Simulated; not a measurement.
Problem. Name a neutral molecule of C, O and H with HOMO energy (PBE0/def2-TZVPP) between -7.95 and -7.65 eV and HOMO energy (ωB97M-V/def2-TZVPP) between -10.20 and -9.90 eV (PBE0-D4/def2-TZVP geometry).

Solution. `C/C=C/C(=O)OCC` (-7.79 eV, -9.99 eV); `CCCCCO` (-7.76 eV, -10.20 eV); `CCC(C)CO` (-7.73 eV, -10.15 eV); `CC(C)CCO` (-7.76 eV, -10.18 eV); `CCCC(C)O` (-7.66 eV, -10.10 eV); `CCC(O)CC` (-7.73 eV, -10.15 eV). Other molecules can fit too; these were computed, each in one conformer that needn't be the lowest.

Wall-clock times of runs on species here: PBE0-D4/def2-TZVP relaxation (6 runs), 10 to 34 s each. They ran on one NVIDIA H100 GPU, with 2 threads of AMD EPYC 7R13. Shared hosts and GPUs; development build.
